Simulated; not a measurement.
```yaml
crystal:
  periodic: [false, false, false]
  atoms:
    - {symbol: Ag, position_ang: [0.574064, -0.655341, -1.061585]}
    - {symbol: Ag, position_ang: [-1.262886, 0.749635, 0.691459]}
    - {symbol: Ag, position_ang: [1.425156, 0.081473, 1.436301]}
    - {symbol: Ag, position_ang: [3.077809, -1.221784, -0.245114]}
    - {symbol: O, position_ang: [-1.422539, -0.324491, -2.013759]}
    - {symbol: O, position_ang: [-2.222768, 0.331995, -1.146905]}
    - {symbol: O, position_ang: [-0.168837, 1.038514, 2.339592]}
basis:
  gaussian: {orbitals: def2-TZVPD, initial_orbitals: start.molden}
total_charge: -1
magnetization: {spin_polarized: true, initial_magnetization: 1}
hamiltonian: {xc: {name: wB97M-V}}
scf: {omitted_lower_state_checks: [starts]}
output: {orbitals: {seedname: orbitals}}
```

The file start.molden holds the orbitals of an earlier run on this structure, at another level or in another basis.

```sh
$ dft run in.yaml --threads 4 --pin off --events-out ev --progress --plain --max-ram 4787MiB
```

(1) Does this run fit into the memory that it is given?

Results:

(1) No. It has 280 basis functions, and the program plans for 6 GiB where 5 GiB are given.

Time and hardware: the wB97M-V/def2-TZVPD single point behind this (7 atoms in its input) lasted 4 s of wall time on 4 threads of Arm Neoverse V1. The host was shared, and the program was a development build.
